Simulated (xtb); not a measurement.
Level of theory: GFN2-xTB run with xtb 6.7.1.

```
xtb start.xyz --ohess tight --gfn 2 --chrg 0 --uhf 0 --iterations 400

# start.xyz
13

C     -2.225691    -0.434960     0.077105
N     -0.807496    -0.384730    -0.176902
Si     0.289800     0.492678     0.817273
Si     2.364205     0.270552    -0.145116
H     -2.546338     0.535313     0.449569
H     -2.768683    -0.652081    -0.845239
H     -2.494726    -1.191669     0.823445
H     -0.483496    -1.231585    -0.618997
H     -0.259758     1.856788     0.833739
H      0.264617     0.066875     2.235542
H      3.359441     1.011268     0.633250
H      2.847981    -1.114765    -0.203157
H      2.460144     0.776316    -1.516675
```

Output:

```
[...]
         :::::::::::::::::::::::::::::::::::::::::::::::::::::

           -------------------------------------------------
          |                Numerical Hessian                |
           -------------------------------------------------
step length          :   0.00500
SCC accuracy         :   0.30000
Hessian scale factor :   1.00000
frozen atoms in %    :   0.00000    0
RMS gradient         :   0.00026
estimated CPU  time      0.01 min
estimated wall time      0.01 min

writing file <hessian>.

 projected vibrational frequencies (cm⁻¹)
eigval :       -0.00     0.00     0.00     0.00     0.00     0.00
eigval :       25.28    84.35   118.41   158.73   282.12   396.57
eigval :      442.27   474.52   483.41   505.03   590.41   716.23
eigval :      797.60   807.28   818.43   830.41   857.21  1066.20
eigval :     1109.53  1157.66  1368.26  1424.25  1493.65  1505.46
eigval :     2084.05  2181.72  2208.55  2237.84  2242.66  2900.03
eigval :     2968.95  3029.39  3445.69
           -------------------------------------------------
          |                Property Printout                |
           -------------------------------------------------

    * Orbital Energies and Occupations

         #    Occupation            Energy/Eh            Energy/eV
      -------------------------------------------------------------
         1        2.0000           -0.7515530             -20.4508
         2        2.0000           -0.6515059             -17.7284
         3        2.0000           -0.6156704             -16.7532
         4        2.0000           -0.5661271             -15.4051
         5        2.0000           -0.5174466             -14.0804
         6        2.0000           -0.4971384             -13.5278
         7        2.0000           -0.4794155             -13.0456
         8        2.0000           -0.4368462             -11.8872
         9        2.0000           -0.4237988             -11.5322
        10        2.0000           -0.4209865             -11.4556
        11        2.0000           -0.4170788             -11.3493
        12        2.0000           -0.3676528             -10.0043
        13        2.0000           -0.3606174              -9.8129 (HOMO)
        14                         -0.1967003              -5.3525 (LUMO)
        15                         -0.1926848              -5.2432
        16                         -0.1709766              -4.6525
        17                         -0.1483608              -4.0371
        18                         -0.1321912              -3.5971
        19                         -0.1177891              -3.2052
        20                         -0.0746385              -2.0310
        21                         -0.0554958              -1.5101
        22                         -0.0074384              -0.2024
        23                         -0.0056034              -0.1525
        24                          0.0955738               2.6007
       ...                                ...                  ...
        35                          0.8211401              22.3444
      -------------------------------------------------------------
                  HL-Gap            0.1639171 Eh            4.4604 eV
             Fermi-level           -0.2786589 Eh           -7.5827 eV

     #   Z          covCN         q      C6AA      α(0)
     1   6 C        3.716    -0.017    21.007     6.548
     2   7 N        2.588    -0.347    28.960     7.992
     3  14 Si       3.632     0.393   100.378    19.219
     4  14 Si       3.700     0.358   100.744    19.223
     5   1 H        0.925     0.031     2.574     2.509
     6   1 H        0.924     0.031     2.574     2.509
     7   1 H        0.924     0.015     2.813     2.623
     8   1 H        0.861     0.133     1.520     1.931
     9   1 H        0.916    -0.111     5.964     3.820
    10   1 H        0.913    -0.111     5.983     3.826
    11   1 H        0.918    -0.139     7.166     4.187
    12   1 H        0.917    -0.120     6.326     3.934
    13   1 H        0.918    -0.114     6.083     3.857

 Mol. C6AA /au·bohr⁶  :       2334.688265
 Mol. C8AA /au·bohr⁸  :      79654.891290
 Mol. α(0) /au        :         82.177981

Wiberg/Mayer (AO) data.
largest (>0.10) Wiberg bond orders for each atom

 ---------------------------------------------------------------------------
     #   Z sym  total        # sym  WBO       # sym  WBO       # sym  WBO
 ---------------------------------------------------------------------------
     1   6 C    3.985 --     2 N    1.044     5 H    0.992     6 H    0.982
                             7 H    0.980
     2   7 N    3.239 --     3 Si   1.127     1 C    1.044     8 H    0.968
     3  14 Si   3.807 --     2 N    1.127     9 H    0.890    10 H    0.884
                             4 Si   0.825
     4  14 Si   3.634 --    11 H    0.908    13 H    0.904    12 H    0.902
                             3 Si   0.825
     5   1 H    0.999 --     1 C    0.992
     6   1 H    0.999 --     1 C    0.982
     7   1 H    1.000 --     1 C    0.980
     8   1 H    0.982 --     2 N    0.968
     9   1 H    0.988 --     3 Si   0.890
    10   1 H    0.988 --     3 Si   0.884
    11   1 H    0.980 --     4 Si   0.908
    12   1 H    0.986 --     4 Si   0.902
    13   1 H    0.987 --     4 Si   0.904
 ---------------------------------------------------------------------------

Topologies differ in total number of bonds
Writing topology from bond orders to xtbtopo.mol

molecular dipole:
                 x           y           z       tot (Debye)
 q only:       -0.148      -0.119       0.027
   full:       -0.385      -0.344       0.020       1.313
molecular quadrupole (traceless):
                xx          xy          yy          xz          yz          zz
 q only:       -1.610       0.211       1.279       0.679       0.332       0.330
  q+dip:       -4.045       0.048       2.923       0.770       0.201       1.123
   full:       -2.198       0.934       2.465       0.923       0.572      -0.267

           -------------------------------------------------
          |                Geometry Summary                 |
           -------------------------------------------------

      molecular mass/u    :       91.2599033
   center of mass at/Å    :        0.4041077       0.1192140       0.2096397
  moments of inertia/u·Å² :        0.4145485E+02   0.2738192E+03   0.3006155E+03
rotational constants/cm⁻¹ :        0.4066505E+00   0.6156483E-01   0.5607706E-01

 * 12 selected distances

     #   Z          #   Z                                           value/Å
     1   6 C        2   7 N                                       1.4416380
     2   7 N        3  14 Si                                      1.7211298
     3  14 Si       4  14 Si                                      2.2975399 (max)
     1   6 C        5   1 H                                       1.0876460
     1   6 C        6   1 H                                       1.0921083
     1   6 C        7   1 H                                       1.0963631
     2   7 N        8   1 H                                       1.0087555 (min)
     3  14 Si       9   1 H                                       1.4707419
     3  14 Si      10   1 H                                       1.4810232
     4  14 Si      11   1 H                                       1.4645849
     4  14 Si      12   1 H                                       1.4685066
     4  14 Si      13   1 H                                       1.4649833

 * 6 distinct bonds (by element types)

   Z      Z             #   av. dist./Å        max./Å        min./Å
   1 H    6 C           3     1.0920391     1.0963631     1.0876460
   1 H    7 N           1     1.0087555     1.0087555     1.0087555
   6 C    7 N           1     1.4416380     1.4416380     1.4416380
   1 H   14 Si          5     1.4699680     1.4810232     1.4645849
   7 N   14 Si          1     1.7211298     1.7211298     1.7211298
  14 Si  14 Si          1     2.2975399     2.2975399     2.2975399

           -------------------------------------------------
          |               Frequency Printout                |
           -------------------------------------------------
 projected vibrational frequencies (cm⁻¹)
eigval :       -0.00     0.00     0.00     0.00     0.00     0.00
eigval :       25.28    84.35   118.41   158.73   282.12   396.57
eigval :      442.27   474.52   483.41   505.03   590.41   716.23
eigval :      797.60   807.28   818.43   830.41   857.21  1066.20
eigval :     1109.53  1157.66  1368.26  1424.25  1493.65  1505.46
eigval :     2084.05  2181.72  2208.55  2237.84  2242.66  2900.03
eigval :     2968.95  3029.39  3445.69
 reduced masses (amu)
   1: 13.18   2: 17.28   3: 22.23   4: 18.82   5: 18.85   6: 19.80   7:  2.45   8: 10.22
   9: 16.38  10:  5.11  11: 11.81  12:  2.36  13:  4.93  14: 11.86  15:  6.11  16: 14.58
  17:  2.17  18:  4.56  19:  3.56  20: 14.43  21:  1.83  22:  3.46  23:  2.62  24:  3.24
  25:  3.72  26: 11.29  27:  5.16  28:  2.46  29:  1.56  30:  1.54  31:  1.93  32:  1.76
  33:  1.92  34:  1.98  35:  1.68  36:  1.79  37:  1.63  38:  1.67  39:  1.85
 IR intensities (km·mol⁻¹)
   1:  0.11   2:  0.00   3:  0.11   4:  0.14   5:  0.27   6:  0.35   7:  0.09   8:  1.02
Molecule has no symmetry elements
It seems to be the C1 point group
   9:  1.07  10:  2.47  11:  6.75  12: 55.86  13: 60.29  14: 56.23  15:  0.23  16: 34.51
  17: 28.60  18:691.10  19:406.53  20: 32.54  21:144.16  22:180.46  23:103.05  24: 35.73
  25:  2.78  26: 82.46  27: 60.67  28:  3.79  29:  3.04  30:  2.54  31:355.17  32: 87.11
  33:525.25  34:413.32  35:249.02  36: 76.21  37: 60.18  38: 27.47  39:  8.76
 Raman intensities (Ä⁴*amu⁻¹)
   1:  0.00   2:  0.00   3:  0.00   4:  0.00   5:  0.00   6:  0.00   7:  0.00   8:  0.00
   9:  0.00  10:  0.00  11:  0.00  12:  0.00  13:  0.00  14:  0.00  15:  0.00  16:  0.00
  17:  0.00  18:  0.00  19:  0.00  20:  0.00  21:  0.00  22:  0.00  23:  0.00  24:  0.00
  25:  0.00  26:  0.00  27:  0.00  28:  0.00  29:  0.00  30:  0.00  31:  0.00  32:  0.00
  33:  0.00  34:  0.00  35:  0.00  36:  0.00  37:  0.00  38:  0.00  39:  0.00
 output can be read by thermo (or use thermo option).
 writing <g98.out> molden fake output.
 recommended (thermochemical) frequency scaling factor: 1.0
           -------------------------------------------------
          |             Thermodynamic Functions             |
           -------------------------------------------------

c1  symmetry found (for desy threshold:  0.10E+00) used in thermo

          ...................................................
          :                      SETUP                      :
          :.................................................:
          :  # frequencies                          33      :
          :  # imaginary freq.                       0      :
          :  linear?                             false      :
          :  only rotor calc.                    false      :
          :  symmetry                               c1      :
          :  rotational number                       1      :
          :  scaling factor                  1.0000000      :
          :  rotor cutoff                   50.0000000 cm⁻¹ :
          :  imag. cutoff                  -20.0000000 cm⁻¹ :
          :.................................................:

    mode    ω/cm⁻¹     T·S(HO)/kcal·mol⁻¹    T·S(FR)/kcal·mol⁻¹   T·S(vib)
   ------------------------------------------------------------------------
       1     25.28    -1.83938 (  6.13%)    -1.25766 ( 93.87%)    -1.29333
       2     84.35    -1.12908 ( 89.01%)    -0.90133 ( 10.99%)    -1.10405
       3    118.41    -0.93205 ( 96.92%)    -0.80094 (  3.08%)    -0.92801
       4    158.73    -0.76470 ( 99.03%)    -0.71417 (  0.97%)    -0.76420
       5    282.12    -0.45343 ( 99.90%)    -0.54388 (  0.10%)    -0.45351
   ------------------------------------------------------------------------

   temp. (K)  partition function   enthalpy   heat capacity  entropy
                                   cal/mol     cal/K/mol   cal/K/mol   J/K/mol
 298.15  VIB   332.                 3414.016     21.231     21.056
         ROT  0.141E+06              888.752      2.981     26.544
         INT  0.468E+08             4302.769     24.212     47.601
         TR   0.843E+27             1481.254      4.968     39.427
         TOT                        5784.0225    29.1800    87.0282   364.1259

       T/K    H(0)-H(T)+PV         H(T)/Eh          T*S/Eh         G(T)/Eh
   ------------------------------------------------------------------------
    298.15    0.921743E-02    0.102194E+00    0.413499E-01    0.608445E-01
   ------------------------------------------------------------------------

         :::::::::::::::::::::::::::::::::::::::::::::::::::::
         ::                  THERMODYNAMIC                  ::
         :::::::::::::::::::::::::::::::::::::::::::::::::::::
         :: total free energy         -13.050171666097 Eh   ::
         ::.................................................::
         :: total energy              -13.111016138275 Eh   ::
         :: zero point energy           0.092976940176 Eh   ::
         :: G(RRHO) w/o ZPVE           -0.032132467998 Eh   ::
         :: G(RRHO) contrib.            0.060844472178 Eh   ::
         :::::::::::::::::::::::::::::::::::::::::::::::::::::

optimized geometry written to: xtbopt.xyz

           -------------------------------------------------
          | TOTAL ENERGY              -13.111016138275 Eh   |
          | TOTAL ENTHALPY            -13.008821771487 Eh   |
          | TOTAL FREE ENERGY         -13.050171666097 Eh   |
          | GRADIENT NORM               0.000256578393 Eh/α |
          | HOMO-LUMO GAP               4.460410575557 eV   |
           -------------------------------------------------

------------------------------------------------------------------------
```

Cost: very roughly 0.7 core-seconds.
